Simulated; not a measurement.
All-electron atom: Bk85+ in [Ne] 3s2 (the NIST ground configuration). All-electron calculation, scalar-relativistic Kohn-Sham, PBEsol, spin-polarised, spherical densities, finite nucleus; Fermi nuclear charge, rms radius 5.82 fm (estimated from 0.836 A^(1/3) + 0.57 fm). Program: a radial shooting solver on a logarithmic mesh with Libxc functionals. Some entries of the table are withheld. Estimate them.

orbital  occ.  eigenvalue (Ry)  <r> (bohr)  <1/r> (bohr^-1)
1s          2              (1)     0.01259            135.3
2s          2        -2469.420         (2)            32.31
2p          6              (3)     0.04922            26.18
3s          2              (4)      0.1272              (5)
3p          0        -908.3764      0.1294            11.07
4s          0        -537.5937      0.2374            6.723

Answer. 
(1) 1s eigenvalue (Ry): -10351.87
(2) 2s <r> (bohr): 0.05227
(3) 2p eigenvalue (Ry): -2128.942
(4) 3s eigenvalue (Ry): -1006.367
(5) 3s <1/r> (bohr^-1): 12.80

Timing: the calculation behind this took 0.12 s on one thread (processor not recorded).
